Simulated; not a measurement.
Values are calculated unless marked as measured or tabulated.
All-electron atom: Cm II in [Rn] 5f7 7s2 (the NIST ground configuration). Level of theory: Dirac Kohn-Sham, LDA (Slater exchange, Perdew-Wang correlation), spin-unpolarised, spherical densities, finite nucleus; open shells fill j = l - 1/2 first; Fermi nuclear charge, rms radius 5.8153 fm (a radial shooting solver on a logarithmic mesh with Libxc functionals).

Unscreened Slater integrals over Kohn-Sham orbitals (hartree). Large and small components are both included.

integral            value
F0(7s1/2,7s1/2)   0.26028
F0(7s1/2,5f7/2)   0.32694
G3(7s1/2,5f7/2)  0.021265
F0(7s1/2,5f5/2)   0.32789
G3(7s1/2,5f5/2)  0.019904
F0(7s1/2,6p3/2)   0.31518
G1(7s1/2,6p3/2)  0.039982
F0(5f7/2,5f7/2)   0.73369
F2(5f7/2,5f7/2)   0.35967
F4(5f7/2,5f7/2)   0.23318
F6(5f7/2,5f7/2)   0.17060
F0(5f7/2,5f5/2)   0.74452
F2(5f7/2,5f5/2)   0.36542
F4(5f7/2,5f5/2)   0.23710
G2(5f7/2,5f5/2)   0.36492
G4(5f7/2,5f5/2)   0.23684
G6(5f7/2,5f5/2)   0.17336
F0(5f7/2,6p3/2)   0.58156
F2(5f7/2,6p3/2)   0.25470
G2(5f7/2,6p3/2)   0.16828
G4(5f7/2,6p3/2)   0.12362
F0(5f5/2,5f5/2)   0.75579
F2(5f5/2,5f5/2)   0.37171
F4(5f5/2,5f5/2)   0.24144
F0(5f5/2,6p3/2)   0.58647
F2(5f5/2,6p3/2)   0.25282
G2(5f5/2,6p3/2)   0.16175
G4(5f5/2,6p3/2)   0.11965
F0(6p3/2,6p3/2)   0.51517
F2(6p3/2,6p3/2)   0.28099

Timing: the run behind this took 0.19 s (wall time) on one thread (processor not recorded).
